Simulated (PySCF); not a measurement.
## Electron correlation in Rn⁺ (radon, charge +1)

[Xe] 4f14 5d10 6s1 6p6, 2S determinant (an excited configuration). Computed with PySCF 2.14 in def2-QZVPPD with the def2 core potential (60 electrons) (8s7p5d4f1g, 91 functions), with a scalar-relativistic core potential. Frozen: 5s2 5p6 5d10; 7 electrons correlated.

```csv
level,correlation energy (mhartree)
CCSD,-291.06
(T),-79.56
CCSD(T),-370.62
```

Diagnostics: T1 = 0.028, D1 = 0.0588, largest double amplitude 0.395.

A double-excitation amplitude exceeds 0.15, a sign of near-degeneracy.

Cost of the coupled-cluster step: of the order of 21 core-seconds, for 7 correlated electrons.
